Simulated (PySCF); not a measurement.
Match the calculated data to a structure.

All candidates are C3H11NOSi2.

| technique | computed result |
| --- | --- |
| 13C NMR | chemical shifts (computed TMS as zero) by class: 329.6 (1 C), 33.9 (1 C), -9.1 (1 C) ppm [GIAO PBE0/pcSseg-1] |
| UV, strongest line | among the 8 lowest singlet transitions: S6 at 5.94 eV (209 nm, f = 0.070) [TDDFT B3LYP/def2-SVPD] |
| Polarisability | 104.2 au [B3LYP/def2-SVPD] |
| Rotational structure | rotational constants A, B, C: 3.550, 0.850, 0.737 GHz [GFN2-xTB] |
| Triplet | lowest triplet excitation (Tamm–Dancoff): 1.62 eV [TDA B3LYP/def2-SVPD] |
| NMR, other nuclei | isotropic shieldings of nuclei other than C and H, by class: 249 (1 N), -869 (1 O), 407 (1 Si), 417 (1 Si) ppm [GIAO PBE0/pcSseg-1] |
| 1H NMR | chemical shifts (computed TMS as zero) by class: 4.54 (2 H), 4.00 (2 H), 2.88 (3 H), 0.50 (3 H), 0.13 (1 H) ppm [GIAO PBE0/pcSseg-1] |
| UV, first state | lowest singlet excitation: 2.22 eV (558 nm, f = 0.001) [TDDFT B3LYP/def2-SVPD] |
| Dipole | 1.84 D [B3LYP/def2-SVPD] |

The electronic properties come from PySCF, for the isolated species, density fitting. Levels stand in brackets. The structure is a single GFN2-xTB conformer in the gas phase; no vibrational or solvent corrections. Each NMR value is the plain mean over a class of atoms that symmetry, rotation or inversion makes alike.

Question: Which candidate is it?
A. `N[Si@@H](O[SiH3])C1CC1`
B. `O[SiH2]N1CC[SiH2]C1`
C. `CN[SiH2]C(=O)[SiH2]C`
D. `O[Si@@H]1C[SiH2]CCN1`

Answer: C. It is `CN[SiH2]C(=O)[SiH2]C`. Numbering: `[CH3:1][NH:2][SiH2:3][C:4](=[O:5])[SiH2:6][CH3:7]`. Its formula, C3H11NOSi2, gives 1 degree of unsaturation: 0 rings and 1 π bond in the structure found. 3 carbons fall into 3 classes; from least to most shielded: carbonyl carbon [C4] (329.6 ppm), N-methyl carbon [C1] (33.9 ppm), Si-methyl carbon [C7] (-9.1 ppm). Hydrogen classes from least to most shielded: 2 H on an SiH2 silicon, Si3 (4.54 ppm, a mean of values up to 0.8 ppm apart in this geometry), 2 H on an SiH2 silicon, Si6 (4.00 ppm, a mean of values up to 0.5 ppm apart in this geometry), 3 H on an N-methyl carbon, C1 (2.88 ppm, a mean of values up to 0.8 ppm apart in this geometry), 3 H on an Si-methyl carbon, C7 (0.50 ppm), 1 H on a silicon-bound nitrogen, N2 (0.13 ppm). The other shieldings belong to: 249 ppm, silicon-bound nitrogen [N2]; -869 ppm, carbonyl oxygen [O5]; 407 ppm, SiH2 silicon [Si6]; 417 ppm, SiH2 silicon [Si3]. S1 is mainly HOMO→LUMO (weight 0.96); the largest Löwdin shares of the orbital it empties are 0.34 on the carbonyl oxygen, 0.19 on the carbonyl carbon, 0.13 on the silicon-bound nitrogen and 0.10 on an SiH2 silicon, of the orbital it fills 0.39 on the carbonyl carbon, 0.32 on the carbonyl oxygen, 0.09 on an SiH2 silicon and 0.08 on an SiH2 silicon. The optimised geometry has point group C1 and is an asymmetric top.

The others, at the same levels:
- `N[Si@@H](O[SiH3])C1CC1` fails: its computed 13C shifts are 1.1 (1 C), -0.6 (1 C), -0.7 (1 C) ppm, 1H shifts are 5.21 (3 H), 4.66 (1 H), 0.65 (2 H), 0.52 (1 H), 0.50 (1 H), 0.20 (1 H), -0.06 (1 H), -0.14 (1 H) ppm and lowest singlet excitation is 6.25 eV (198 nm, f = 0.020) (against 2.22 eV).
- `O[Si@@H]1C[SiH2]CCN1` fails: its computed 13C shifts are 43.2 (1 C), 15.5 (1 C), -1.0 (1 C) ppm, 1H shifts are 5.04 (1 H), 4.53 (1 H), 4.25 (1 H), 3.39 (1 H), 3.36 (1 H), 1.35 (1 H), 0.96 (1 H), 0.95 (1 H), 0.70 (1 H), -0.12 (1 H), -0.16 (1 H) ppm and rotational constant A is 2.837 GHz (against 3.550 GHz).
- `O[SiH2]N1CC[SiH2]C1` fails: its computed 13C shifts are 49.2 (1 C), 31.1 (1 C), 13.6 (1 C) ppm, 1H shifts are 4.90 (2 H), 4.10 (2 H), 2.96 (2 H), 2.66 (2 H), 1.15 (1 H), 1.00 (2 H) ppm and smallest rotational constant is 0.908 GHz (against 0.737 GHz).

Each candidate is one conformer, not necessarily the lowest. Dipoles, sizes and rotational constants follow the conformer. The torsions of the flexible species, by atom-mapped SMILES:
- `[CH3:1][NH:2][SiH2:3][C:4](=[O:5])[SiH2:6][CH3:7]`: C1–N2–Si3–C4 -60°, N2–Si3–C4–O5 37°, Si3–C4–Si6–C7 -46°
- `[NH2:1][Si@@H:2]([O:3][SiH3:4])[CH:5]1[CH2:6][CH2:7]1`: N1–Si2–O3–Si4 30°, N1–Si2–C5–C6 148°, H–N1–Si2–O3 46°, H–N1–Si2–O3 -174°

The conformers of `O[Si@@H]1C[SiH2]CCN1` and `O[SiH2]N1CC[SiH2]C1` aren't listed.

Time and hardware: 8 timed runs behind this (inputs of 18 atoms) needed 34 to 99 s of wall time each (median 67 s), on one thread of Arm Neoverse N1 or Arm Neoverse V1 (where recorded). Among them: PBE0/pcSseg-1 NMR shielding (4 runs), 34 to 58 s each; TDDFT B3LYP/def2-SVPD (2 runs), 94 to 99 s each. Each time covers all that its run computed. Some hosts were shared with other jobs.
